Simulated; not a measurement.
Reactions of `CC(C)[O][Ti]([OH])([OH])[O]C(C)C`.

Gas-phase electronic energies from the program, PBE0-D4/def2-TZVP geometries. CBS: MP2 limit from def2 TZ/QZ plus the TZ coupled-cluster correction, frozen cores. This one scheme is used for every species. Functionals use def2-TZVPP. B3LYP here is the variant with VWN-RPA as its local correlation; programs differ in this. Elements past krypton have def2 core potentials. For Hf, Ti outer-core shells are correlated without core-valence functions, which leaves a few kJ/mol of doubt a bond. Scalar relativity is left out up to krypton. Each species was taken in one conformer, which may not be the lowest.

```csv
reaction,ωB97X-V (kJ/mol),HF/CBS(def2) (kJ/mol),B3LYP-D4 (kJ/mol),PBE-D4 (kJ/mol)
`CC(C)[O][Ti]([OH])([OH])[O]C(C)C` + H₂S → `CC(C)S` + `CC(C)[O][Ti]([OH])([OH])[OH]`,-8,-7,-5,-11
`CC(C)[O][Ti]([OH])([OH])[O]C(C)C` + `[NH2][Hf]([Cl])([Cl])[Cl]` → `CC(C)[NH][Hf]([Cl])([Cl])[Cl]` + `CC(C)[O][Ti]([OH])([OH])[OH]`,-1,11,3,-1
`CC(C)[O][Ti]([OH])([OH])[O]C(C)C` + CH₃OH → `COC(C)C` + `CC(C)[O][Ti]([OH])([OH])[OH]`,0,-2,5,2
`CC(C)[O][Ti]([OH])([OH])[O]C(C)C` + `O[SiH]` → `CC(C)O[SiH]` + `CC(C)[O][Ti]([OH])([OH])[OH]`,7,3,8,6
```

**Question.** Give the CCSD(T)/CBS values in the same order. (Estimate.)

**Answer.** Computed: -9, -2, 5, 11 kJ/mol.

Largest T1 diagnostic: 0.021, for `CC(C)[O][Ti]([OH])([OH])[OH]`.

Wall times of runs on species here: PBE0-D4/def2-TZVP vibrational analysis (8 runs), 2.9 s to 3.8 min each. They ran on 2 to 5 threads of various AMD EPYC and Arm Neoverse processors (where recorded), plus one NVIDIA H100 GPU for one of the runs. Some shared hosts and GPUs; development build.
